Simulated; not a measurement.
Cost and result up the ladder for InMe2Br (C2H6BrIn) (10 atoms). The state is a singlet with charge 0. Geometry: r2SCAN-D4/def2-SVP.

```xyz
10

In    0.354   -0.229   -0.174
C    -0.178    1.452   -1.413
H    -0.024    2.389   -0.856
H    -1.237    1.388   -1.705
H     0.454    1.453   -2.311
C    -0.332   -1.122    1.664
H     0.332   -1.956    1.929
H    -1.358   -1.498    1.533
H    -0.332   -0.376    2.472
Br    2.322   -1.501   -1.140
```

The program on 4 threads of Arm Neoverse V2 on a shared host. Times are rough, and most runs start from the orbitals of an earlier one. ωB97X-V/def2-TZVP serves as the yardstick here, not as an exact answer. Differences are given only for rows in sets of like size (and for xTB, whose basis is part of the method), since another set adds its own error. Binding counts from free atoms at the same level (In doublet, C triplet, H doublet, Br doublet; other spins of the atoms weren't run), without zero-point energy or a counterpoise term.

In the def2 sets In takes a core potential, while STO-3G treats all electrons; there is no spin–orbit coupling. B3LYP takes the VWN-RPA correlation. HSE06 is defined as in plane-wave codes, on full-range PBE exchange. Correlated methods freeze 15 core orbitals; core or outer-core shells of In, Br are correlated, in sets that lack core-valence functions.

Correlated methods converge slowly with the basis.

```json
{"level": "HF/STO-3G", "functions": "61", "wall time": "0.35 s", "binding energy per atom (eV)": "3.64", "difference from ωB97X-V/def2-TZVP (eV)": "–"}
{"level": "PBE-D4/def2-SVP", "functions": "116", "wall time": "0.95 s", "binding energy per atom (eV)": "3.47", "difference from ωB97X-V/def2-TZVP (eV)": "–"}
{"level": "PBE0-D4/def2-SVP", "functions": "116", "wall time": "1.6 s", "binding energy per atom (eV)": "3.44", "difference from ωB97X-V/def2-TZVP (eV)": "–"}
{"level": "PBE-D4/def2-TZVP", "functions": "196", "wall time": "1.9 s", "binding energy per atom (eV)": "3.47", "difference from ωB97X-V/def2-TZVP (eV)": "0.02"}
{"level": "B3LYP-D4/def2-TZVP", "functions": "196", "wall time": "3.4 s", "binding energy per atom (eV)": "3.42", "difference from ωB97X-V/def2-TZVP (eV)": "-0.03"}
{"level": "PBE0-D4/def2-TZVP", "functions": "196", "wall time": "3.7 s", "binding energy per atom (eV)": "3.44", "difference from ωB97X-V/def2-TZVP (eV)": "0.00"}
{"level": "HSE06-D4/def2-TZVP", "functions": "196", "wall time": "3.9 s", "binding energy per atom (eV)": "3.44", "difference from ωB97X-V/def2-TZVP (eV)": "0.00"}
{"level": "r2SCAN-D4/def2-TZVP", "functions": "196", "wall time": "4.3 s", "binding energy per atom (eV)": "3.45", "difference from ωB97X-V/def2-TZVP (eV)": "0.00"}
{"level": "r2SCANh-D4/def2-TZVP", "functions": "196", "wall time": "4.5 s", "binding energy per atom (eV)": "3.44", "difference from ωB97X-V/def2-TZVP (eV)": "-0.01"}
{"level": "r2SCAN0-D4/def2-TZVP (with forces)", "functions": "196", "wall time": "7.5 s", "binding energy per atom (eV)": "3.42", "difference from ωB97X-V/def2-TZVP (eV)": "-0.03"}
{"level": "B97M-V/def2-TZVP", "functions": "196", "wall time": "8.5 s", "binding energy per atom (eV)": "3.43", "difference from ωB97X-V/def2-TZVP (eV)": "-0.01"}
{"level": "ωB97X-V/def2-TZVP", "functions": "196", "wall time": "8.5 s", "binding energy per atom (eV)": "3.45", "difference from ωB97X-V/def2-TZVP (eV)": "0.00"}
{"level": "CCSD(T)/def2-TZVP", "functions": "196", "wall time": "1.9 min", "binding energy per atom (eV)": "3.33", "difference from ωB97X-V/def2-TZVP (eV)": "-0.11"}
```
